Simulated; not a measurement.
Values are calculated unless marked as measured or tabulated.
Be2+, 2 electrons, occupied as [He] (the NIST ground configuration). Code: a radial shooting solver on a logarithmic mesh with Libxc functionals. Model: non-relativistic Kohn-Sham, PBE, spin-unpolarised, spherical densities, point nucleus.

Radial electron density D(r) = 4 pi r^2 rho(r):

r (bohr)  D(r) (e/bohr)
0.01848          0.1284
0.02169          0.1723
0.02525          0.2270
0.02963          0.3018
0.03449          0.3934
0.04015          0.5095
0.04712          0.6637
0.05485          0.8456
0.06386           1.067
0.07494           1.345
0.08724           1.654
0.1016            2.002
0.1192            2.400
0.1387            2.791
0.1628            3.188
0.1895            3.515
0.2207            3.754
0.259             3.866
0.3015            3.807
0.3509            3.572
0.4118            3.145
0.4794            2.610
0.5582            2.013
0.655             1.397
0.7625           0.8945
0.8948           0.4953
1.042            0.2470
1.213            0.1056
1.423           0.03556
1.657           0.01018

D(r) has 1 maximum, at r = 0.265 bohr.

The calculation behind this took 0.04 s on one thread of Intel Xeon Platinum 8259CL. The host was shared with other jobs, which can slow a run.
